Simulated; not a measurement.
Series B-XY, Y = silyl, computed as singlets and as triplets. Gas-phase values, no solvent. One relaxed conformer stands for each flexible species; it need not be the lowest. Strings in code marks are SMILES.

Quantity: adiabatic spin-state energy, in kJ/mol. The DFT solution of `[C-]#[N+][B-][SiH3]`, `C#C[B-][SiH3]`, `[BH-][SiH3]`, `C=C[B-][SiH3]` and `N#C[B-][SiH3]` is unstable or spin-contaminated; the geometry comes from it.

A: `[C-]#[N+][B-][SiH3]`: multiplicity 3 minus multiplicity 1
B: `C#C[B-][SiH3]`: multiplicity 3 minus multiplicity 1
C: `B[B-][SiH3]`: multiplicity 3 minus multiplicity 1
D: `[BH-][SiH3]`: multiplicity 3 minus multiplicity 1
E: `C=C[B-][SiH3]`: multiplicity 3 minus multiplicity 1
F: `N#C[B-][SiH3]`: multiplicity 3 minus multiplicity 1

### Question
Rank these by adiabatic spin-state energy (lowest first), as HSE06/aug-cc-pVTZ // PBE0-D3(BJ)/def2-TZVPD gives it.

### Answer
F (-64.6 kJ/mol), D (-47.7 kJ/mol), A (-42.9 kJ/mol), B (-41.27 kJ/mol), E (-35.88 kJ/mol), C (47.9 kJ/mol)
